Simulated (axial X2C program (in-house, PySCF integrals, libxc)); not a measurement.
## Ω levels of SPaS from open-shell CI on f(δφ)1 f(π)0

Computed with an in-house all-electron X2C program for linear molecules (integrals from PySCF): two-component X2C with atomic mean-field Coulomb and Gaunt terms, basis S dyall-v3z, Pa dyall-v3z (cores contracted in-house). Orbitals come from Hartree–Fock averaged over the configuration Pa f(δφ)1 f(π)0; CI then distributes these electrons over the f(δφ), f(π) shells of Pa.

S–Pa–S held linear, both bonds 2.449 Å (near the minimum of the configuration average).

Active spinors (ω > 0):

```json
{"shell": "f(δφ)", "ω": "5/2", "ε (eV)": "2.96", "character": "100% Pa f"}
{"shell": "f(δφ)", "ω": "3/2", "ε (eV)": "3.03", "character": "99% Pa f"}
{"shell": "f(δφ)", "ω": "7/2", "ε (eV)": "3.43", "character": "100% Pa f"}
{"shell": "f(δφ)", "ω": "5/2", "ε (eV)": "3.50", "character": "100% Pa f"}
{"shell": "f(π)", "ω": "1/2", "ε (eV)": "4.64", "character": "78% Pa f, 10% S p, 6% S d"}
{"shell": "f(π)", "ω": "3/2", "ε (eV)": "4.80", "character": "83% Pa f, 8% S p, 6% S d"}
```

Lowest levels of this model:

```tsv
Ω	energy (cm⁻¹)	g∥	configuration
5/2	0	4.13	100% f(δφ)1
3/2	2995	2.15	100% f(δφ)1
7/2	4640	8.00	100% f(δφ)1
5/2	7051	5.87	100% f(δφ)1
```

g∥ is the magnitude of 2⟨Lz + ge Sz⟩ for the +Ω component.

(1) From Ω and g∥ of the lowest level, whose 2⟨Lz + ge Sz⟩ is positive, find ⟨Sz⟩ and ⟨Lz⟩ (ge = 2.0023).

Occupations of the active spinors in the lowest level by ω, shell by shell in order of energy: -7/2: 0.00; -5/2: 0.00 0.00; -3/2: 0.00 0.00; -1/2: 0.00; 1/2: 0.00; 3/2: 0.00 0.00; 5/2: 0.98 0.02; 7/2: 0.00. The leading determinant has weight 0.98 among 2.

This point took 7.6 s on 1 thread of Intel(R) Xeon(R) Platinum 8375C CPU @ 2.90GHz (Ice Lake), on a shared host.

There is no dynamic correlation: spin–orbit spacings and, for f shells, spacings inside one term are the most reliable numbers, splittings between terms come out too wide, and energies between configurations are not reliable, so the lowest level need not be the ground state of the molecule. At most 6 roots were kept for each Ω > 0 (twice that for Ω = 0) within 3.5 eV of the lowest, so higher up levels can be missing between those listed; levels with Ω > 0 are doubly degenerate and listed once, Ω = 0 levels singly. States that fill the shells left empty in the average are placed too high. The molecule was held linear; bending was not examined.

Answers

(1) Ω = ⟨Lz⟩ + ⟨Sz⟩ = 5/2 and ⟨Lz⟩ + ge⟨Sz⟩ = 2.065, so ⟨Sz⟩ = -0.43 and ⟨Lz⟩ = 2.93.
